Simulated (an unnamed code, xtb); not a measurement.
**Relative energy of two isomers of C2H8GeSSi**

We compare a, `C=C[SiH2][GeH2][SH]`, a singlet, with b, `C=[CH][GeH2][SiH2]S`, a singlet. Both are isolated molecules in the gas phase, relaxed with B3LYP/def2-SVP, each in the lowest conformer that the search found.

a (Å):

```xyz
13

C     1.1365   -0.8623   -2.4101
C     1.0338   -1.7901   -1.4485
Ge   -1.9451   -0.1186   -0.3214
S    -3.5544   -0.4638    1.2354
Si   -0.3209   -1.8835   -0.1470
H     0.4091   -0.0498   -2.5243
H     1.9572   -0.8676   -3.1366
H     1.8087   -2.5695   -1.4086
H    -1.0498   -3.1852   -0.2599
H     0.2738   -1.8318    1.2227
H    -1.3753    1.2661    0.0535
H    -2.5851   -0.0127   -1.7275
H    -3.8529   -1.7153    0.8148
```

b (Å):

```xyz
13

C    -0.1772   -0.5061    0.1542
C    -0.2216   -1.2546   -0.9544
Ge   -1.8456   -2.0322   -1.7249
S    -4.2029   -0.2507    0.6847
Si   -3.6548   -2.1860   -0.1481
H     0.7679   -0.0966    0.5306
H    -1.0742   -0.2580    0.7322
H     0.7140   -1.4583   -1.4922
H    -1.5158   -3.4465   -2.2639
H    -2.3071   -1.1894   -2.9413
H    -4.8271   -2.8480   -0.7971
H    -3.2654   -2.9887    1.0459
H    -4.3339    0.3727   -0.5102
```

**Question.** Which of the two would you expect CCSD(T)/def2-SVP + ΔMP2/def2-TZVPP electronic energies to favour?

**Answer.** Too close to call at this level: CCSD(T)/def2-SVP + ΔMP2/def2-TZVPP gives E(b) − E(a) = +0.28 kcal/mol.

The same difference at several levels:

| level | geometry | E(b) − E(a) (kcal/mol) | departure from the last row (kcal/mol) | job, with rough time for the two |
| --- | --- | --- | --- | --- |
| GFN2-xTB | GFN2-xTB | +4.60 | +4.32 | optimisation |
| HF/STO-3G | GFN2-xTB | +2.07 | +1.79 | single point, 0.48 s |
| r2SCAN-D4/def2-SVP | GFN2-xTB | +1.24 | +0.96 | single point, 2.9 s |
| B3LYP/def2-SVP | B3LYP/def2-SVP | +1.10 | +0.82 | optimisation, 83 s |
| HF/def2-SVP | B3LYP/def2-SVP | +1.42 | +1.15 | part of the CCSD(T) run |
| MP2/def2-SVP | B3LYP/def2-SVP | −0.04 | −0.32 | part of the CCSD(T) run |
| CCSD(T)/def2-SVP | B3LYP/def2-SVP | +0.26 | −0.02 | single point |
| CCSD(T)/def2-SVP + ΔMP2/def2-TZVPP | B3LYP/def2-SVP | +0.28 |  | single point, 44 s |

As drawn, b has 1 C–Ge, 1 S–Si in place of 1 C–Si, 1 Ge–S.

The largest departure from CCSD(T)/def2-SVP + ΔMP2/def2-TZVPP is that of GFN2-xTB, 4.32 kcal/mol. The last row adds to CCSD(T) the change of the MP2 difference between the two basis sets, here +0.02 kcal/mol.

With thermal terms from frequencies at re-optimised GFN2-xTB minima (ideal gas, soft modes damped towards free rotors, one conformer each, 298.15 K, 1 atm): the zero-point term adds +0.32 kcal/mol; ΔH is +0.63 and ΔG +0.36 kcal/mol.

The correlated steps freeze 21 core orbitals; the filled d shell of Ge is correlated, in a basis made for valence electrons. Programs: unnamed code, xtb 6.7.1; the last row on 2 threads of Intel(R) Xeon(R) 6975P-C (Granite Rapids) on a shared host.
